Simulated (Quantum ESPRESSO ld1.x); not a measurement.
Species: No V. Configuration: [Xe] 4f14 5d10 5f12 6p6 6f2 (not the ground configuration). All-electron calculation, Dirac Kohn-Sham, Engel-Vosko exchange with Perdew-Wang LDA correlation, spin-unpolarised, spherical densities, point nucleus; open shells are shared between the two j in proportion to 2j + 1. Program: ld1.x of Quantum ESPRESSO 7.5.

Radial electron density D(r) = 4 pi r^2 rho(r):

```
   r/bohr * D(r) (the largest magnitude, 202, reaches the edge; | marks zero)
0.0007952 |        *
 0.001086 |            *
 0.001496 |                 *
  0.00206 |                       *
 0.002814 |                              *
 0.003876 |                                      *
 0.005338 |                                           *
 0.007292 |                                             *
  0.01004 |                                           *
  0.01383 |                                       *
  0.01889 |                                        *
  0.02602 |                                                *
  0.03583 |                                                      *
  0.04895 |                                                *
  0.06741 |                                            *
  0.09283 |                                                     *
   0.1268 |                                                *
   0.1746 |                                   *
   0.2405 |                                        *
   0.3286 |                             *
   0.4525 |               *
   0.6231 |              *
   0.8582 |        *
    1.172 |    *
    1.615 | *
    2.223 *
    3.037 *
    4.183 *
    5.761 *
     7.87 *
```

D(r) has 5 maxima, at r = 0.00706, 0.0358, 0.102, 0.246, 0.562 bohr, and minima at 0.0155, 0.0632, 0.177, 0.502 bohr, inside which lie 2.14, 10.73, 30.23, 63.52 electrons.

The calculation behind this took 1.2 s (wall time) on one thread of Intel Xeon at 2.6 GHz. The host was shared with other jobs, which can slow a run.
